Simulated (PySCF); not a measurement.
Isomers C10H16:

A. adamantane (SMILES C1C2CC3CC1CC(C3)C2)
B. SMILES C1CC([C@]23CC[C@H](C2)C3)C1
C. `InChI=1S/C10H16/c1-2-8-6-9(3-1)10(8)7-4-5-7/h7-10H,1-6H2/t8-,9+,10+`

Spectrum 1. ¹³C{¹H} NMR (computed): δ 61.7 (CH), 39.3 (CH), 35.0 (CH2), 23.4 (CH2), 19.2 (CH2), 16.1 (CH), 5.6 (CH2).

Spectrum 2. ¹³C{¹H} NMR (computed): δ 56.4 (C), 38.0 (CH2), 37.8 (CH), 37.2 (CH), 32.1 (CH2), 31.7 (CH2), 23.7 (CH2), 16.7 (CH2).

Spectrum 3. ¹³C{¹H} NMR (computed): δ 40.8 (CH2), 31.2 (CH).

PySCF calculation with PBE0/pcSseg-1 with gauge-including orbitals and geometry from GFN2-xTB; single conformer, rapidly exchanging positions averaged, in vacuum, non-relativistic.

Chemical shifts δ = σref − σ; ¹³C (186.93 ppm) vs TMS, all at this level. Shifts are as computed. Against solution values, carbons near 30 ppm lie about +3 ppm off and those near 130 ppm about +5 ppm. Of 1211 compounds with measured shifts, 218 miss one by over three times the rms of a fit or turn the order of signals round; such compounds aren't used in these exercises.

Problem. Match each spectrum to its structure.

Solution. 1–C, 2–B, 3–A.

- Spectrum 1 (C): 7 ¹³C signals; δC 39.3 is an sp3 CH in a ring; δC 35.0 is an sp3 CH2 in a ring.
- Spectrum 2 (B): 8 ¹³C signals; δC 38.0 is an sp3 CH2 in a ring; δC 37.8 is an sp3 CH in a ring.
- Spectrum 3 (A): 2 ¹³C signals; δC 40.8 is an sp3 CH2 in a ring; δC 31.2 is an sp3 CH in a ring.

Cost: 3 timed runs behind this (PBE0/pcSseg-1 NMR shielding; inputs of 26 atoms) took 64 to 93 s of wall time each, on one thread (processor not recorded).
